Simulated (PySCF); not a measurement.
## Exercise with solution: chemical shift, span and skew from a shielding tensor

Ga(H)2(OH)(NH3) (GaH₆NO), SMILES N.[GaH2][OH] (of its parts, which are bonded in the computed structure), neutral, multiplicity 1. Atoms are numbered in the order given.

```xyz
9

Ga    -0.4384     0.2882     0.0000
H     -1.1865     0.4091     1.3855
H     -1.1865     0.4091    -1.3855
O      1.3353     0.7839     0.0000
H      1.5333     1.7242     0.0000
N      0.3162    -1.6877     0.0000
H      1.3130    -1.4462     0.0000
H      0.1106    -2.2440    -0.8294
H      0.1106    -2.2440     0.8294
```

Geometry optimised at ωB97X-D3(BJ)/def2-SVP.

GIAO shieldings from PBE0/pcSseg-1 run with PySCF, non-relativistic, no solvent. The symmetric part of the tensor of N6 has the principal values 212.2, 227.6, 252.6 ppm. The same nucleus in NH3 has σ = 267.4 ppm at this level (PySCF, at its B3LYP-D3(BJ)/def2-TZVP geometry).

Problem. Work out the isotropic shielding, the ¹⁵N shift against NH3, the span and the skew.

Solution. 
σ(iso) = (σ11 + σ22 + σ33)/3 = 230.8 ppm. δ = σ(ref) − σ(iso) = 267.4 − (230.8) = 36.6 ppm.
Span Ω = σ33 − σ11 = 40.4 ppm. Skew κ = 3(σ(iso) − σ22)/Ω = 0.24. Tumbling in solution averages the tensor to δ; in a static solid the shielding alone would spread this spin-1/2 line over Ω.
